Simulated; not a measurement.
The cluster GeC₅, 6 atoms. Hardware: 4 threads of Arm Neoverse V2 on a shared host.

Correlated methods freeze 14 core orbitals; core or outer-core shells of Ge are correlated, in sets that lack core-valence functions.

(1) How many basis functions does each of these runs have, and roughly what does it cost? PBE-D4/def2-SVP, charge 0 singlet, relaxation, 5 steps; PBE-D4/def2-TZVP, charge 0 singlet, energy and forces, from earlier orbitals; PBE0-D4/def2-SVP, charge 0 singlet, energy, from earlier orbitals; B2PLYP/def2-TZVP, charge 0 singlet, energy, from earlier orbitals; CAM-B3LYP-D4/def2-TZVP, charge 0 singlet, energy, from earlier orbitals; MP2/def2-TZVP, charge 0 singlet, energy, from earlier orbitals; CCSD(T)/def2-TZVPP, charge 0 singlet, energy, from earlier orbitals; PBE0-D4/def2-TZVP, charge 0 singlet, energy, from earlier orbitals; PBE-D4/def2-SVP, charge 0 singlet, energy, from earlier orbitals; r2SCAN-D4/def2-TZVP, charge 0 singlet, energy, from earlier orbitals; BLYP-D4/def2-TZVP, charge 0 singlet, energy, from earlier orbitals.

Results:

(1) Other jobs shared the machine, so times can vary by a factor of up to 3. A dash marks memory too small to be measured apart from the calling script's.

| run | functions | fitting or Cholesky vectors | wall time | peak host memory (GiB) |
| --- | --- | --- | --- | --- |
| PBE-D4/def2-SVP, charge 0 singlet, energy, from earlier orbitals | 102 | 1141 | 0.7 s | – |
| PBE0-D4/def2-SVP, charge 0 singlet, energy, from earlier orbitals | 102 | 1044 | 1.1 s | – |
| BLYP-D4/def2-TZVP, charge 0 singlet, energy, from earlier orbitals | 203 | 1258 | 1.7 s | – |
| PBE-D4/def2-TZVP, charge 0 singlet, energy and forces, from earlier orbitals | 203 | 1258 | 1.8 s | – |
| MP2/def2-TZVP, charge 0 singlet, energy, from earlier orbitals | 203 | 1311 | 2.6 s | – |
| CAM-B3LYP-D4/def2-TZVP, charge 0 singlet, energy, from earlier orbitals | 203 | 1289 | 2.8 s | 0.57 |
| PBE-D4/def2-SVP, charge 0 singlet, relaxation, 5 steps | 102 | 1141 | 3 s | – |
| r2SCAN-D4/def2-TZVP, charge 0 singlet, energy, from earlier orbitals | 203 | 1258 | 3.4 s | – |
| PBE0-D4/def2-TZVP, charge 0 singlet, energy, from earlier orbitals | 203 | 1301 | 3.4 s | – |
| B2PLYP/def2-TZVP, charge 0 singlet, energy, from earlier orbitals | 203 | 1311 | 4 s | – |
| CCSD(T)/def2-TZVPP, charge 0 singlet, energy, from earlier orbitals | 203 | 1311 | 79 s | 2.7 |
